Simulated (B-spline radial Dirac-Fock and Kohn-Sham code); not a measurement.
## Kohn-Sham estimates against Dirac-Fock for the levels of Md²⁴⁺

System: the Md²⁴⁺ ion in the configuration 1s2 2s2 2p6 3s2 3p6 3d10 4s2 4p6 4d10 4f14 5s2 5p6 5d9.

The density-functional columns are spherical, spin-unpolarised Dirac-Kohn-Sham results without Breit or QED terms: −ε is minus the orbital energy of the initial state and ΔSCF the difference of two total energies. The reference in the last column comes from ΔSCF Dirac-Fock with Breit, self-energy and vacuum polarisation, finite nucleus, configuration average. All numbers are from a B-spline atomic structure program, in eV; a selection of levels is shown. The Kohn-Sham columns are given as differences from the reference. For the 1s level of heavy atoms much of the gap between ΔSCF and the reference is the Breit and QED part, -1028.0 eV here; for other levels the error of the functional can be larger.

```csv
level,LDA −ε − DF,LDA ΔSCF − DF,Dirac-Fock
K (1s),+118.7,+1037.4,146144.6
L1 (2s),-195.6,-6.1,29020.7
L2 (2p1/2),-101.0,+147.9,28061.1
L3 (2p3/2),-170.6,+12.2,21979.2
M1 (3s),-139.4,-73.9,8069.8
M2 (3p1/2),-109.5,-38.6,7632.4
M3 (3p3/2),-114.5,-54.5,6184.9
M4 (3d3/2),-88.4,-17.7,5514.8
N1 (4s),-87.8,-53.8,2639.8
N2 (4p1/2),-75.4,-41.0,2436.3
N3 (4p3/2),-73.6,-42.5,2035.2
N4 (4d3/2),-57.8,-26.1,1717.0
N6 (4f5/2),-34.4,-1.9,1225.5
N7 (4f7/2),-35.1,-2.9,1206.1
O1 (5s),-35.1,-15.0,1051.3
O2 (5p1/2),-27.5,-7.8,961.9
O3 (5p3/2),-28.5,-10.6,848.0
"O4,5 (5d)",-15.7,+1.2,699.1
```

Values without a named source are computed, but for edge energies of neutral atoms, which are taken from tables.
